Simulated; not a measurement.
Isoelectronic series with 36 electrons, each ion in its NIST ground configuration. Method: scalar-relativistic Kohn-Sham, LDA (Slater exchange, Perdew-Wang correlation), spin-polarised, spherical densities, finite nucleus; Fermi nuclear charge, rms radius of each element as measured or else 0.836 A^(1/3) + 0.57 fm; computed with a radial shooting solver on a logarithmic mesh with Libxc functionals. Total energies (hartree) and mean radii <r> (bohr):

\begin{tabular}{lrrrr}
ion & configuration & E (hartree) & 4p & 4s \\ \hline
Kr & [Kr] & -2786.81929 & 1.944 & 1.568 \\
Ru8+ & [Kr] & -4509.98265 & 1.031 & 0.9646 \\
Te16+ & [Kr] & -6693.94922 & 0.7348 & 0.7065 \\
Nd24+ & [Kr] & -9358.1608 & 0.5745 & 0.5578 \\
Er32+ & [Kr] & -12529.3093 & 0.4718 & 0.4592 \\
Os40+ & [Kr] & -16242.6675 & 0.3998 & 0.3883 \\
Po48+ & [Kr] & -20544.5047 & 0.3461 & 0.3343 \\
U56+ & [Kr] & -25495.9637 & 0.3044 & 0.2914 \\
Fm64+ & [Kr] & -31183.0695 & 0.2710 & 0.2561 \\
Hs72+ & [Kr] & -37723.9995 & 0.2434 & 0.2262 \\
\end{tabular}

Run times: 10 timed runs behind this took 0.2 to 0.24 s of wall time each (median 0.23 s), on one thread (processor not recorded).
